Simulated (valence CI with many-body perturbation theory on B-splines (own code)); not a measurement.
**Rg79+: calculated level list**

Calculated by valence CI with perturbative core correlation (CI+MBPT): four valence electrons over a frozen Dirac-Fock core [Ar] 3d10, radial functions for each j: 11 s, 11 p, 10 d, 8 f, 5 g, 2 h, with the one-electron correlation potential Σ1, the two-electron term Σ2, the three-electron term Σ3, Breit, model QED; selected CI, second order for the rest, scaled by the run's own slope (own B-spline code, finite nucleus).

No measured spectrum was set against this ion. As an estimate, large intervals hold to a few tenths of a per cent, small ones and those within an open d or f shell to about a per cent. Among the levels kept, up to 620 cm⁻¹ of a level comes from second order outside the variational space, and about a tenth of that is noise between levels of different J, which matters for small intervals. The start configuration was taken from a lighter ion of the sequence.

Levels 1 to 45 of 176, with energies above the lowest level, (4s^2 4p1/2^2) J=0. "Leading %" is the weight of the configuration and term that name the level; weights of strongly mixed levels are sums over their largest components and can fall short, so below about 35 % the name and the second component can differ from the true leading terms, or belong to a minority configuration. In the jj column 3d3/2^4 stands for four electrons in 3d with j = 3/2. Lifetimes count E1, E2, E3, M1 and M2 decay at the calculated energies, and are blank where another channel may lead or the interval is too uncertain; long ones can be off by a factor of two.

```tsv
No.	Configuration	Term	J	E (× 10³ cm⁻¹)	Leading %	Lifetime	g	Leading jj
1	4s2 4p2	3P	0	0.00	67			4s^2 4p1/2^2 (100 %)
2	4s2 4p2	3P	1	7238.9	100	259 ps	1.488	4s^2 4p1/2 4p3/2 (100 %)
3	4s2 4p2	1D	2	7293.7	66	973 ps	1.153	4s^2 4p1/2 4p3/2 (100 %)
4	4s 4p3	3P°	2	8913.4	49	10.8 ps	1.496	4s 4p1/2^2 4p3/2 (99 %)
5	4s 4p3	1P°	1	9107.5	30	59.6 fs	1.120	4s 4p1/2^2 4p3/2 (94 %)
6	4s2 4p 4d	3F°	2	9583.9	75	14.2 ps	0.749	4s^2 4p1/2 4d3/2 (100 %)
7	4s2 4p 4d	3D°	1	9866.2	48	18.7 fs	0.839	4s^2 4p1/2 4d3/2 (94 %)
8	4s2 4p 4d	3P°	2	11045	48	419 fs	1.279	4s^2 4p1/2 4d5/2 (99 %)
9	4s2 4p 4d	3F°	3	11065	47	503 fs	1.098	4s^2 4p1/2 4d5/2 (100 %)
10	4s 4p2 4d	3D	1	11277	48	5.09 ps	0.472	4s 4p1/2^2 4d3/2 (100 %)
11	4s 4p2 4d	3D	2	11338	30	4.85 ps	1.100	4s 4p1/2^2 4d3/2 (99 %)
12	4s 4p2 4d	3D	3	12701	39	500 fs	1.325	4s 4p1/2^2 4d5/2 (99 %)
13	4s 4p2 4d	3D	2	12817	26	461 fs	1.040	4s 4p1/2^2 4d5/2 (99 %)
14	4s2 4p 4f	3G	3	13503	73	654 fs	0.811	4s^2 4p1/2 4f5/2 (100 %)
15	4s2 4p 4f	3F	2	13601	45	678 fs	0.877	4s^2 4p1/2 4f5/2 (99 %)
16	4s2 4p 4f	3D	3	13988	53	1.17 ps	1.192	4s^2 4p1/2 4f7/2 (99 %)
17	4s2 4p 4f	3G	4	13994	42	1.48 ps	1.071	4s^2 4p1/2 4f7/2 (100 %)
18	4s2 4p2	3P	2	14586	66	23.2 ps	1.316	4s^2 4p3/2^2 (99 %)
19	4s2 4p2	1S	0	14713	67	55.0 ps		4s^2 4p3/2^2 (99 %)
20	4s 4p2 4f	3F°	2	15202	46	528 fs	0.647	4s 4p1/2^2 4f5/2 (100 %)
21	4s 4p2 4f	3F°	3	15228	30	625 fs	1.047	4s 4p1/2^2 4f5/2 (99 %)
22	4s 4p2 4f	3F°	4	15658	40	1.34 ps	1.242	4s 4p1/2^2 4f7/2 (100 %)
23	4s 4p2 4f	3F°	3	15716	26	1.17 ps	1.013	4s 4p1/2^2 4f7/2 (99 %)
24	4s 4p3	3D°	2	16071	50	150 fs	1.548	4s 4p1/2 4p3/2^2 (98 %)
25	4s 4p3	3D°	3	16209	98	177 fs	1.315	4s 4p1/2 4p3/2^2 (98 %)
26	4s 4p3	3P°	0	16277	95	78.8 fs		4s 4p1/2 4p3/2^2 (95 %)
27	4s 4p3	3P°	1	16401	36	43.4 fs	1.302	4s 4p1/2 4p3/2^2 (96 %)
28	4s 4p3	1D°	2	16408	71	33.8 fs	1.083	4s 4p1/2 4p3/2^2 (92 %)
29	4s 4p3	3P°	1	16432	30	27.8 fs	1.325	4s 4p1/2 4p3/2^2 (99 %)
30	4s2 4p 4d	3D°	2	17061	49	20.9 fs	1.049	4s^2 4p3/2 4d3/2 (91 %)
31	4s2 4p 4d	3F°	3	17078	51	32.7 fs	1.064	4s^2 4p3/2 4d3/2 (98 %)
32	4s2 4p 4d	3P°	0	17089	95	26.3 fs		4s^2 4p3/2 4d3/2 (95 %)
33	4s2 4p 4d	3P°	1	17090	53	24.9 fs	1.079	4s^2 4p3/2 4d3/2 (95 %)
34	4p4	3P	2	18070	58	42.6 fs	1.302	4p1/2^2 4p3/2^2 (86 %)
35	4p4	1S	0	18190	55	43.8 fs		4p1/2^2 4p3/2^2 (83 %)
36	4s2 4p 4d	3F°	4	18228	99	97.9 ps	1.237	4s^2 4p3/2 4d5/2 (99 %)
37	4s2 4p 4d	1D°	2	18312	44	644 fs	1.210	4s^2 4p3/2 4d5/2 (99 %)
38	4s 4p2 4d	5D	1	18380	48	1.28 ps	1.094	4s 4p1/2 4p3/2 4d3/2 (100 %)
39	4s 4p2 4d	5D	0	18385	76	271 fs		4s 4p1/2 4p3/2 4d3/2 (91 %)
40	4s 4p2 4d	5F	2	18389	42	178 fs	1.060	4s 4p1/2 4p3/2 4d3/2 (94 %)
41	4s 4p2 4d	5F	3	18429	40	789 fs	1.107	4s 4p1/2 4p3/2 4d3/2 (99 %)
42	4s2 4p 4d	3D°	3	18464	67	247 fs	1.214	4s^2 4p3/2 4d5/2 (98 %)
43	4s2 4p 4d	1P°	1	18517	61	366 fs	1.072	4s^2 4p3/2 4d5/2 (99 %)
44	4s 4p2 4d	3G	4	18554	34	5.21 ps	1.133	4s 4p1/2 4p3/2 4d3/2 (98 %)
45	4s 4p2 4d	3F	2	18653	61	45.1 fs	0.926	4s 4p1/2 4p3/2 4d3/2 (96 %)
```

The ionisation energy to 4s2 4p 2P°_1/2 of the next ion comes out as 7441.4 eV. All 176 levels together are meant to be complete up to 24172 × 10³ cm⁻¹.

The run behind this took 2.2 min (wall time) on one thread of AMD EPYC 7R43 (Zen 3). The host was shared with other jobs.
